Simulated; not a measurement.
Cm8+, 88 electrons, occupied as [Hg] 5f5 6p3. Method: scalar-relativistic Kohn-Sham, LDA (Slater exchange, VWN5 correlation), spin-polarised, spherical densities, finite nucleus; open shells are filled with parallel spins first (spin-orbit coupling, left out, can overturn this in heavy ions); Fermi nuclear charge, rms radius 5.8153 fm; computed with a radial shooting solver on a logarithmic mesh with Libxc functionals.

Normalised radial functions P(r) = r R(r), r in bohr:

```
   r/bohr * 6s down, o 6p up (the largest magnitude, 1.01, reaches the edge; | marks zero, & curves that meet)
0.0009274                             o *
 0.001429                             o  *
   0.0022                             o  *
 0.003389                             |o  *
 0.005263                             |o  *
 0.008106                             | o*
  0.01249                             |* o
  0.01923                          *  |    o
  0.02963                       *     |    o
  0.04563                         *   |  o
  0.07029                         o   |   *
   0.1083                      o      |       *
   0.1668                         *   |o
   0.2569                  *          |         o
   0.3957                         o   |         *
   0.6144               o             |          *
   0.9464       *                     |           o
    1.458    *                        |                          o
    2.245                      *      |           o
    3.459                             *o
```

6s down: eigenvalue -153.10 eV, 5 radial nodes at r = 0.0142, 0.0591, 0.152, 0.333, 0.711 bohr, <r> = 1.27 bohr, 90 % of the charge inside 1.77 bohr. 6p up: eigenvalue -123.05 eV, 4 radial nodes at r = 0.0562, 0.159, 0.364, 0.807 bohr, <r> = 1.47 bohr, 90 % of the charge inside 2.06 bohr.

Time and hardware: the run behind this took 0.28 s (wall time) on one thread (processor not recorded).
